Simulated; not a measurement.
Start from `N=C([SiH3])[SiH3]` and change one atom or group to get `N=C[SiH3]`.

PBE0-D4/def2-TZVP geometries, multiplicity 1. Each molecule was computed in one conformer, which needn't be the lowest.

```
                                      property  `N=C([SiH3])[SiH3]`
           LUMO energy (B3LYP/def2-TZVPP) / eV                -1.60
         HOMO energy (ωB97M-V/def2-TZVPP) / eV                -9.24
             LUMO energy (PBE/def2-TZVPP) / eV                -2.47
           HOMO–LUMO gap (PBE/def2-TZVPP) / eV                 3.21
zero-point energy (PBE0-D4/def2-TZVP) / kJ/mol                184.6
size of the dipole moment (PBE/def2-TZVPP) / D                 1.34
```

(1) What does the change do to each property? (Estimate.)

Results:

(1) The program gave:
```
                                      property  `N=C[SiH3]`  shift
           LUMO energy (B3LYP/def2-TZVPP) / eV        -1.20   0.40
         HOMO energy (ωB97M-V/def2-TZVPP) / eV        -9.80  -0.56
             LUMO energy (PBE/def2-TZVPP) / eV        -2.07   0.40
           HOMO–LUMO gap (PBE/def2-TZVPP) / eV         3.93   0.72
zero-point energy (PBE0-D4/def2-TZVP) / kJ/mol        145.2  -39.4
size of the dipole moment (PBE/def2-TZVPP) / D         1.70   0.36
```

With PBE0 the HOMO falls by 0.46 eV and the LUMO rises by 0.43 eV, so the gap widens by about 0.89 eV. PBE moves the HOMO by -0.32 eV and ωB97M-V by -0.56 eV. The zero-point energy changes by -39.4 kJ/mol with -9 modes. Dipoles are sizes alone; their direction can turn.

B3LYP here is the variant with VWN-RPA as its local correlation; programs differ in this.

Wall-clock times of runs on species here (8 to 11 atoms): PBE0-D4/def2-TZVPP single point (2 runs), 1.8 to 4.6 s each; B97M-V/def2-TZVPP single point (2 runs), 6 to 13 s each; wB97M-V/def2-TZVPP single point (2 runs), 7 to 20 s each; PBE0-D4/def2-TZVP relaxation (2 runs), 32 to 37 s each; PBE0-D4/def2-TZVP vibrational analysis (2 runs), 52 s to 3.5 min each. They ran on 2 threads of Arm Neoverse V1 or Arm Neoverse V2. The hosts were shared, so the times are rough. The program was a development build.
